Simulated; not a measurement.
Reactions of `N=C(S)CO`.

Program: an electronic-structure code. Geometries: PBE0-D4/def2-TZVP. ΔE: electronic, gas phase. CBS: MP2 limit from def2 TZ/QZ plus the TZ coupled-cluster correction, frozen cores. This one scheme is used for every species. def2 core potentials past Kr. For Br, Te outer-core shells are correlated without core-valence functions, which leaves a few kJ/mol of doubt a bond. Scalar relativity is left out up to krypton. One conformer a species, not always the lowest.

(1) Order these by ΔE at CCSD(T)/CBS, lowest first. (Estimate.)
A. `N=C(S)CO` + H₂Te → `N=C(S)[TeH]` + CH₃OH
B. `N=C(S)CO` + NH₃ → `N=C(N)S` + CH₃OH
C. `N=C(S)CO` + `O[SiH2]O` → `OCO[SiH2]O` + `N=CS`
D. `N=C(S)CO` + HBr → `N=C(Br)CO` + H₂S

Largest T1 diagnostic: 0.014, for `N=CS`.

Results:

(1) D (-0.3 kcal/mol), B (+1.9 kcal/mol), A (+4.7 kcal/mol), C (+9.1 kcal/mol).

Wall times of runs on species here: PBE0-D4/def2-TZVP vibrational analysis (9 runs), 1.5 s to 2.5 min each. They ran on 2 to 4 threads of various AMD EPYC, Arm Neoverse and Intel Xeon processors (where recorded). Some shared hosts; development build.
